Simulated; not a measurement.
Question: All-electron atom: the berkelium ion Bk3+ in [Rn] 5f7 6d1 (not the ground configuration). Method: scalar-relativistic Kohn-Sham, AM05, spin-polarised, spherical densities, point nucleus; open shells are filled with parallel spins first (spin-orbit coupling, left out, can overturn this in heavy ions); computed with a radial shooting solver on a logarithmic mesh with Libxc functionals. Some entries of the table are withheld. Estimate them.

orbital  occ.  eigenvalue (hartree)  <r> (bohr)  r(max) (bohr)
1s down     1             -4862.518     0.01257       0.007339
1s up       1             -4862.518     0.01257       0.007339
2s up       1             -929.1158     0.05278        0.04438
2s down     1             -929.1131     0.05278        0.04438
2p up       3             -755.8555     0.05001        0.03858
2p down     3             -755.8530     0.05001        0.03858
3s up       1             -239.4711      0.1364         0.1261
3s down     1             -239.4371      0.1364         0.1261
3p up       3             -192.0325      0.1420         0.1304
3p down     3             -191.9968      0.1420         0.1304
3d up       5             -154.4602      0.1295         0.1068
3d down     5             -154.4311      0.1295         0.1068
4s up       1             -63.78415      0.2937         0.2800
4s down     1             -63.75921      0.2937         0.2801
4p up       3             -48.33631      0.3190         0.3023
4p down     3             -48.31353      0.3190         0.3023
4d up       5             -34.05117      0.3300         0.3048
4d down     5             -34.02585      0.3299         0.3048
4f up       7             -19.32648      0.3215         0.2616
4f down     7             -19.29061      0.3214         0.2617
5s up       1             -15.51347      0.6006         0.5737
5s down     1             -15.40425      0.5992         0.5729
5p up       3             -10.61093      0.6794         0.6410
5p down     3             -10.47454      0.6773         0.6396
5d up       5              -5.79475      0.7864         0.7174
5d down     5              -5.63545      0.7840         0.7150
6s up       1              -3.22912       1.294          1.196
6s down     1              -3.07594       1.305          1.200
6p up       3              -2.01046       1.586            (1)
6p down     3              -1.89037       1.610            (2)
5f up       7              -1.39243       1.117         0.8834
5f down     0              -1.22999       1.137         0.8806
6d up       1              -0.93981       2.256            (3)
6d down     0              -0.86654       2.341            (4)

Answer: 
(1) 6p up r(max) (bohr): 1.430
(2) 6p down r(max) (bohr): 1.443
(3) 6d up r(max) (bohr): 1.937
(4) 6d down r(max) (bohr): 1.979

Cost: the calculation behind this took 0.54 s of wall time on one thread (processor not recorded).
